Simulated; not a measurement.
W(C6H5Cl)(CO)3 (C9H5ClO3W). Total charge 0; singlet. Geometry r2SCAN-D4/def2-SVP.

```
atom   x (Å)   y (Å)   z (Å)
  W1   0.289   0.602  -0.275
  C2   0.394  -1.757  -0.140
 Cl3   1.524  -2.828  -0.903
  C4  -0.824  -1.448  -0.808
  C5  -1.741  -0.567  -0.165
  C6  -1.501  -0.085   1.151
  C7  -0.261  -0.390   1.778
  C8   0.680  -1.267   1.166
  H9  -1.023  -1.854  -1.800
 H10  -2.664  -0.293  -0.683
 H11  -2.222   0.572   1.641
 H12  -0.037   0.022   2.765
 H13   1.614  -1.537   1.660
 C14   1.881   0.580  -1.470
 O15   2.808   0.495  -2.159
 C16   1.111   2.140   0.681
 O17   1.573   3.013   1.289
 C18  -0.535   1.929  -1.507
 O19  -1.066   2.675  -2.219
```

In the def2 sets W takes a core potential; there is no spin–orbit coupling. Single mean-field runs in def2-TZVP are fitted with def2-universal-jkfit.

(1) Estimate the orbital energies around the gap (eV) with PBE-D4/def2-TZVP, revPBE-D4/def2-TZVP, r2SCAN-D4/def2-TZVP, PBE0-D4/def2-TZVP, ωB97X-V/def2-TZVP.

## Answers

(1) 
```
orbital  PBE-D4/def2-TZVP  revPBE-D4/def2-TZVP  r2SCAN-D4/def2-TZVP  PBE0-D4/def2-TZVP  ωB97X-V/def2-TZVP
 HOMO−9            -10.09               -10.01               -10.51             -11.74             -14.31
 HOMO−8             -9.88                -9.82               -10.27             -11.42             -13.86
 HOMO−7             -9.80                -9.75               -10.20             -11.38             -13.83
 HOMO−6             -9.34                -9.26                -9.71             -10.77             -13.26
 HOMO−5             -8.53                -8.44                -8.82              -9.73             -12.16
 HOMO−4             -8.17                -8.10                -8.55              -9.66             -11.99
 HOMO−3             -7.53                -7.46                -7.84              -8.78             -11.03
 HOMO−2             -5.47                -5.37                -5.59              -6.29              -8.15
 HOMO−1             -5.43                -5.33                -5.57              -6.27              -8.05
   HOMO             -5.38                -5.29                -5.52              -6.21              -7.99
   LUMO             -2.61                -2.51                -2.53              -1.83               0.15
 LUMO+1             -2.59                -2.50                -2.51              -1.82               0.15
 LUMO+2             -1.41                -1.29                -1.21              -0.45               1.65
 LUMO+3             -1.35                -1.23                -1.14              -0.37               1.75
 LUMO+4             -1.31                -1.23                -1.05              -0.35               1.77
 LUMO+5             -0.78                -0.67                -0.52               0.35               2.57
```

Wall-clock times with 19 atoms in the input: PBE-D4/def2-TZVP single point, 6 s; r2SCAN-D4/def2-TZVP single point, 6.5 s; revPBE-D4/def2-TZVP single point, 7 s; PBE0-D4/def2-TZVP single point, 9.5 s; wB97X-V/def2-TZVP single point, 9.5 s. They ran on one NVIDIA H100 GPU, with 2 threads of AMD EPYC 7R13. Launch command: `dft run in.yaml --threads 2 --pin off --events-out ev --progress --plain --max-ram 32768MiB --backend cuda --devices 0, --max-vram 18GiB`. This isn't a like-for-like benchmark. The hosts and some GPUs were shared, so the times are rough. The program was a development build.
